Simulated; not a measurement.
`C[Si](F)(F)Cl` + `[SiH3]C[AsH2]` → `C[AsH]C[SiH3]` + `F[SiH](F)Cl` at 700 K and 1 bar (substitution at a C–Si bond).

Calculated with an electronic-structure code (gas phase, PBE0-D4/def2-TZVP geometries, no zero-point term in ΔE). CBS: MP2 limit from def2 TZ/QZ plus the TZ coupled-cluster correction, frozen cores. For As outer-core shells are correlated without core-valence functions, which leaves a few kJ/mol of doubt a bond. Scalar relativity is left out up to krypton. Each species was taken in one conformer, which may not be the lowest.

```
        species  CCSD(T)/CBS energy (Eh)  H − E (kJ/mol)  S (J/(mol·K))
`C[Si](F)(F)Cl`               -988.51588           185.8          435.9
`[SiH3]C[AsH2]`              -2566.33655           248.6          434.2
`C[AsH]C[SiH3]`              -2605.60300           344.3          505.9
  `F[SiH](F)Cl`               -949.23245            91.4          368.2
```

H − E and S are ideal-gas, rigid-rotor, harmonic terms from PBE0-D4/def2-TZVP, for one conformer and one mirror image of each species. 1 Eh = 2625.50 kJ/mol, R = 8.31446 J/(mol·K).

Q: By hand: ΔE, ΔH, ΔS and ΔG.

A: ΔE = (-2605.60300) + (-949.23245) − (-988.51588) − (-2566.33655) = 0.01698 Eh = 44.6 kJ/mol. Δ(H − E) = 344.3 + 91.4 − 185.8 − 248.6 = 1.3, so ΔH = 45.9 kJ/mol. ΔS = 505.9 + 368.2 − 435.9 − 434.2 = 4.0 J/(mol·K). ΔG = 45.9 − 700 × (4.0)/1000 = 43.1 kJ/mol.

Q: By hand: the equilibrium constant, and the temperature at which ΔG would vanish if ΔH and ΔS stayed fixed.

A: log₁₀ K = −ΔG/(RT ln 10) = -3.2. ΔG = 0 at ΔH/ΔS = 11475 K, far beyond where these terms or the molecules hold.

The number of gas molecules stays the same, so ΔS is small and ΔH decides. A doubt of 5 kJ/mol in ΔE shifts log₁₀ K by 0.4 here. Other conformers and mirror images would add mixing entropy, several J/(mol·K) or more a flexible species. Modes under 60 cm⁻¹, often nearly free rotors, make the harmonic entropy too high. These are equilibria of isolated gas molecules and say nothing of rates. Largest T1 diagnostic: 0.011 (customary marks: 0.02 for closed shells, 0.045 for open ones).

Wall-clock times of runs on species here (5 to 13 atoms): PBE0-D4/def2-TZVP relaxation (4 runs), 12 to 64 s each; PBE0-D4/def2-TZVP vibrational analysis (4 runs), 52 s to 3.7 min each. They ran on 2 to 4 threads of various AMD EPYC, Arm Neoverse and Intel Xeon processors (where recorded). Some hosts were shared with other jobs. The program was a development build.
